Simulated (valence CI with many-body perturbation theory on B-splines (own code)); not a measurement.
## E1 line list for Cn29+

Computed by relativistic CI+MBPT: five valence electrons over a frozen Dirac-Fock core [Xe] 4f14 5d10, radial functions for each j: 7 s, 7 p, 7 d, 7 f, 4 g, 2 h, with the one-electron correlation potential Σ1, the two-electron term Σ2, the three-electron term Σ3, Breit, model QED; selected CI, second order for the rest, scaled by the run's own slope (own B-spline code, finite nucleus).

No measured spectrum was set against this ion. As an estimate, large intervals hold to a few tenths of a per cent, small ones and those within an open d or f shell to about a per cent. Among the levels kept, up to 890 cm⁻¹ of a level comes from second order outside the variational space, and about a tenth of that is noise between levels of different J, which matters for small intervals. The start configuration was taken from a lighter ion of the sequence.

Lines 151 to 200 of 523 in falling wavelength, among levels below 215520 cm⁻¹, chosen from the strongest by gf and those to the six lowest levels. Wavelengths and rates use the calculated energies. Electric multipoles are in the length gauge, E1 and E2 with the static RPA response of the core. Weak lines are less certain than strong ones. Lines between different terms over intervals too small for the method are left out, as are lines whose strength nearly cancels. Where a level lies close to another of its J and parity, the split of strength between their lines is uncertain. The highest levels of a list are the least certain.

Levels are named by their leading jj configuration (3d3/2^4 stands for four electrons in 3d with j = 3/2), which in mixed levels can hold well under half, so a name can repeat and another be missing. Letters in brackets count levels of one name in rising energy.

```csv
λ vac (nm),Upper,Lower,A (s⁻¹),log gf,Branch %
189.3,(5f5/2^2 5f7/2 6s^2) J=9/2 [b],(5f5/2^3 5f7/2 6s) J=7/2 [d],1.73e+04,-4.03,24.3
188.5,(5f5/2^2 5f7/2^2 6s) J=11/2 [h],(5f5/2^3 5f7/2^2) J=13/2 [c],8.10e+03,-4.29,14.1
187.5,(5f5/2^2 5f7/2^3) J=11/2 [c],(5f5/2^3 5f7/2 6s) J=9/2 [f],4.46e+03,-4.55,7.8
185.7,(5f5/2^3 5f7/2^2) J=17/2 [b],(5f5/2^3 5f7/2 6s) J=15/2 [a],2.44e+03,-4.64,46.5
183.8,(5f5/2^2 5f7/2^2 6s) J=5/2 [f],(5f5/2^3 5f7/2^2) J=3/2 [b],1.05e+04,-4.50,7.2
183.0,(5f5/2^2 5f7/2^2 6s) J=15/2 [e],(5f5/2^3 5f7/2^2) J=13/2 [c],6.90e+03,-4.26,8.8
182.9,(5f5/2^2 5f7/2^2 6s) J=11/2 [h],(5f5/2^3 5f7/2^2) J=13/2 [b],3.14e+03,-4.72,5.5
182.8,(5f5/2^3 5f7/2 6s) J=9/2 [e],(5f5/2^4 5f7/2) J=7/2 [b],4.01e+03,-4.70,19.1
182.2,(5f5/2^3 5f7/2 6s) J=7/2 [c],(5f5/2^4 5f7/2) J=7/2 [a],5.49e+03,-4.66,9.2
181.6,(5f5/2^3 6s^2) J=3/2,(5f5/2^4 6s) J=3/2,1.80e+04,-4.45,34.0
180.6,(5f5/2^2 5f7/2^2 6s) J=9/2 [i],(5f5/2^3 5f7/2^2) J=9/2 [d],3.90e+03,-4.72,3.4
180.3,(5f5/2^3 5f7/2 6s) J=3/2 [e],(5f5/2^4 5f7/2) J=3/2 [b],4.20e+04,-4.09,15.3
179.9,(5f5/2^2 5f7/2 6s^2) J=7/2 [b],(5f5/2^3 5f7/2 6s) J=5/2 [d],4.87e+03,-4.72,2.8
179.9,(5f5/2^2 5f7/2^3) J=17/2 [a],(5f5/2^2 5f7/2^2 6s) J=15/2 [a],2.19e+03,-4.72,4.8
179.5,(5f5/2^2 5f7/2^2 6s) J=3/2 [e],(5f5/2^3 5f7/2^2) J=5/2 [c],9.48e+03,-4.74,5.8
179.0,(5f5/2^3 5f7/2 6s) J=5/2 [f],(5f5/2^4 5f7/2) J=3/2 [b],8.50e+03,-4.61,7.8
177.7,(5f5/2^2 5f7/2^2 6s) J=9/2 [i],(5f5/2^3 5f7/2^2) J=11/2 [c],4.83e+03,-4.64,4.1
177.4,(5f5/2^2 5f7/2^2 6s) J=15/2 [f],(5f5/2^3 5f7/2^2) J=15/2 [c],1.33e+04,-4.00,10.5
177.3,(5f5/2^2 5f7/2^2 6s) J=5/2 [b],(5f5/2^4 5f7/2) J=3/2 [b],1.11e+04,-4.50,31.2
177.1,(5f5/2^3 5f7/2^2) J=13/2 [f],(5f5/2^3 5f7/2 6s) J=11/2 [e],3.99e+03,-4.58,17.3
176.8,(5f5/2^3 5f7/2 6s) J=7/2 [f],(5f5/2^4 5f7/2) J=5/2 [b],1.81e+04,-4.17,34.2
176.6,(5f5/2^2 5f7/2^2 6s) J=9/2 [g],(5f5/2^3 5f7/2^2) J=9/2 [c],6.15e+03,-4.54,4.0
176.2,(5f5/2^2 5f7/2^2 6s) J=7/2 [i],(5f5/2^3 5f7/2^2) J=9/2 [d],3.70e+03,-4.86,1.2
175.9,(5f5/2^2 5f7/2^2 6s) J=9/2 [h],(5f5/2^3 5f7/2^2) J=11/2 [b],4.26e+03,-4.70,1.9
174.1,(5f5/2^2 5f7/2^2 6s) J=5/2 [d],(5f5/2^3 5f7/2^2) J=3/2 [a],7.95e+03,-4.66,3.5
173.9,(5f5/2^2 5f7/2^2 6s) J=13/2 [e],(5f5/2^2 5f7/2 6s^2) J=11/2 [a],4.46e+03,-4.55,5.6
173.8,(5f5/2 5f7/2^3 6s) J=15/2,(5f5/2^2 5f7/2 6s^2) J=13/2,4.53e+03,-4.48,8.6
172.1,(5f5/2^3 5f7/2^2) J=11/2 [c],(5f5/2^3 5f7/2 6s) J=9/2 [b],5.83e+03,-4.51,21.7
171.9,(5f5/2^2 5f7/2^2 6s) J=9/2 [g],(5f5/2^4 5f7/2) J=7/2 [c],3.49e+03,-4.81,2.3
171.4,(5f5/2^2 5f7/2^2 6s) J=7/2 [b],(5f5/2^3 6s^2) J=5/2,4.88e+03,-4.76,2.2
171.2,(5f5/2^2 5f7/2 6s^2) J=11/2 [b],(5f5/2^3 5f7/2 6s) J=9/2 [c],1.30e+04,-4.16,19.8
170.9,(5f5/2^2 5f7/2^2 6s) J=7/2 [i],(5f5/2^3 5f7/2^2) J=5/2 [c],4.41e+03,-4.81,1.4
170.9,(5f5/2^2 5f7/2^2 6s) J=15/2 [d],(5f5/2^3 5f7/2^2) J=15/2 [a],5.89e+03,-4.38,10.0
170.6,(5f5/2^3 5f7/2 6s) J=7/2 [e],(5f5/2^4 5f7/2) J=7/2 [b],3.91e+03,-4.86,16.2
169.8,(5f5/2^3 5f7/2 6s) J=9/2 [f],(5f5/2^4 5f7/2) J=11/2 [b],2.39e+04,-3.99,33.9
169.4,(5f5/2^3 5f7/2 6s) J=3/2 [c],(5f5/2^4 5f7/2) J=5/2 [a],1.74e+04,-4.52,13.6
168.4,(5f5/2^2 5f7/2^2 6s) J=3/2 [b],(5f5/2^3 6s^2) J=5/2,1.06e+04,-4.75,22.9
168.1,(5f5/2^2 5f7/2^2 6s) J=7/2 [c],(5f5/2^3 5f7/2^2) J=9/2 [a],4.84e+03,-4.79,5.8
167.8,(5f5/2^2 5f7/2 6s^2) J=15/2,(5f5/2^3 5f7/2 6s) J=15/2 [b],1.68e+04,-3.95,45.3
167.1,(5f5/2^2 5f7/2^2 6s) J=5/2 [c],(5f5/2^3 6s^2) J=5/2,1.04e+04,-4.58,11.2
166.2,(5f5/2^4 5f7/2) J=5/2 [b],(5f5/2^4 6s) J=3/2,6.17e+03,-4.81,78.2
166.2,(5f5/2^2 5f7/2^2 6s) J=5/2 [e],(5f5/2^3 5f7/2^2) J=7/2 [a],2.21e+04,-4.26,26.7
165.7,(5f5/2^2 5f7/2 6s^2) J=5/2 [a],(5f5/2^3 5f7/2 6s) J=7/2 [b],6.71e+03,-4.78,14.5
165.7,(5f5/2^3 5f7/2 6s) J=5/2 [e],(5f5/2^4 5f7/2) J=7/2 [b],7.22e+03,-4.75,13.7
165.6,(5f5/2^3 5f7/2 6s) J=5/2 [d],(5f5/2^4 5f7/2) J=7/2 [a],1.24e+04,-4.51,39.6
165.3,(5f5/2^2 5f7/2^3) J=15/2 [b],(5f5/2^2 5f7/2^2 6s) J=13/2 [a],3.05e+03,-4.70,5.6
164.9,(5f5/2^2 5f7/2^2 6s) J=5/2 [f],(5f5/2^3 5f7/2^2) J=5/2 [b],8.50e+03,-4.68,5.8
164.2,(5f5/2^2 5f7/2^2 6s) J=15/2 [e],(5f5/2^3 5f7/2^2) J=15/2 [b],5.18e+03,-4.47,6.6
163.5,(5f5/2^2 5f7/2 6s^2) J=7/2 [a],(5f5/2^3 5f7/2 6s) J=9/2 [b],5.91e+03,-4.72,1.5
161.9,(5f5/2^2 5f7/2 6s^2) J=15/2,(5f5/2^3 5f7/2 6s) J=13/2 [b],6.24e+03,-4.41,16.9
```

(1) How does gf follow from A for the line at 175.9 nm?

## Answers

(1) gf = 1.4992 × (2J+1)_upper × A / σ², with σ = 56855 cm⁻¹ and 2J+1 = 10: gf = 1.98e-05.

The run behind this needed 22 min on one thread of Intel Xeon at 2.3 GHz. The host was shared with other jobs.
